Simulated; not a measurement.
This geometry of CH3AlCl2 + H2 (9 atoms, charge 0, multiplicity 1) is a first-order saddle point.

These are results of an electronic-structure code, RHF/def2-SVP, not measurements.

```xyz
9
Properties=species:S:1:pos:R:3
Al -0.052 0.413 -0.137
Cl 0.037 -0.011 2.272
C 1.677 0.055 -0.949
H 1.807 -1.016 -1.130
H 1.765 0.561 -1.916
H 2.504 0.392 -0.320
Cl -1.881 -0.328 -0.885
H -0.265 1.904 0.597
H -0.168 1.269 1.583
```

**Question.** Which two structures does it join? (They come from a converged band through this point; their orientation in space is the band's.)

**Answer.** Bonds broken: Al1–Cl2, H8–H9. Bonds formed: Al1–H8, Cl2–H9. CH3AlCl2 + H2 becomes CH4AlCl + ClH.

First end point:

```xyz
9
Properties=species:S:1:pos:R:3
Al 0.002 -0.414 0.072
Cl -0.001 -0.906 2.118
C 1.652 -0.059 -0.888
H 2.080 -0.998 -1.255
H 1.488 0.584 -1.755
H 2.400 0.407 -0.244
Cl -1.866 -0.411 -0.894
H -0.234 2.643 0.635
H -0.095 2.394 1.326
```

Last end point:

```xyz
9
Properties=species:S:1:pos:R:3
Al -0.002 0.794 -0.506
Cl 0.271 0.118 2.324
C 1.696 -0.023 -1.027
H 1.701 -1.105 -0.864
H 1.885 0.140 -2.094
H 2.541 0.408 -0.482
Cl -1.811 -0.274 -0.870
H -0.196 2.308 -0.123
H -0.661 0.875 2.757
```

**Question.** How far does it lie above each of them?

**Answer.** 1.89 eV above the first and 0.66 eV above the second. This is the barrier of this one path; another mechanism may lie lower. The orbitals stay closed-shell, which can raise the energy where a bond breaks towards radicals; this wasn't checked here.

Run time: 2.2 min on 1 thread of Intel(R) Xeon(R) Platinum 8488C (Sapphire Rapids), with other jobs on the host, peak memory 0.19 GiB.
